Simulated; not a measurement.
`C[O][Ta](=[O])([OH])[OH]` at its PBE0-D4/def2-TZVP geometry, where that method's forces vanish. Charge 0, multiplicity 1. Ta takes the def2 core potential.

| atom | x (Å) | y (Å) | z (Å) |
| --- | --- | --- | --- |
| C1 | 1.033 | 1.774 | -0.454 |
| O2 | 0.088 | 0.739 | -0.476 |
| Ta3 | -0.344 | -0.916 | 0.322 |
| O4 | 0.830 | -1.270 | 1.533 |
| O5 | -0.279 | -2.343 | -0.957 |
| O6 | -2.075 | -0.771 | 1.124 |
| H7 | 1.809 | 1.583 | 0.293 |
| H8 | 0.535 | 2.718 | -0.216 |
| H9 | 1.500 | 1.865 | -1.438 |
| H10 | -0.771 | -2.475 | -1.768 |
| H11 | -2.327 | -0.904 | 2.037 |

Q: For each bond, give half the difference of the two atoms' forces along it (eV/Å; positive pushes the atoms apart) under PBE-D4, r2SCAN-D4, B3LYP-D4, ωB97M-V in def2-TZVPP. (An estimate is asked.)

A: The calculation gave: 
```csv
bond,length (Å),PBE-D4,r2SCAN-D4,B3LYP-D4,ωB97M-V
C1–O2,1.402,0.14,0.22,0.23,0.33
C1–H7,1.094,0.09,-0.05,-0.08,-0.10
C1–H8,1.093,0.09,-0.06,-0.10,-0.13
C1–H9,1.093,0.09,-0.06,-0.10,-0.13
O2–Ta3,1.887,-0.02,-0.04,-0.01,-0.04
Ta3–O4,1.724,0.80,0.42,0.37,-0.24
Ta3–O5,1.918,-0.02,0.02,0.09,0.11
Ta3–O6,1.912,-0.05,0.00,0.09,0.09
O5–H10,0.957,0.33,0.00,-0.06,-0.08
O6–H11,0.957,0.32,-0.01,-0.06,-0.06
```

B3LYP here is the variant with VWN-RPA as its local correlation; programs differ in this.

Program: an electronic-structure code.

Wall times of runs on this molecule (11 atoms): PBE-D4/def2-TZVPP single point, 3.4 s; PBE0-D4/def2-TZVPP single point, 4.3 s; r2SCAN-D4/def2-TZVPP single point, 7.5 s; B97M-V/def2-TZVPP single point, 15 s; PBE0-D4/def2-TZVP relaxation, 39 s; PBE0-D4/def2-TZVP vibrational analysis, 3.6 min. They ran on 4 threads of Arm Neoverse V2. The hosts were shared, and the program was a development build.
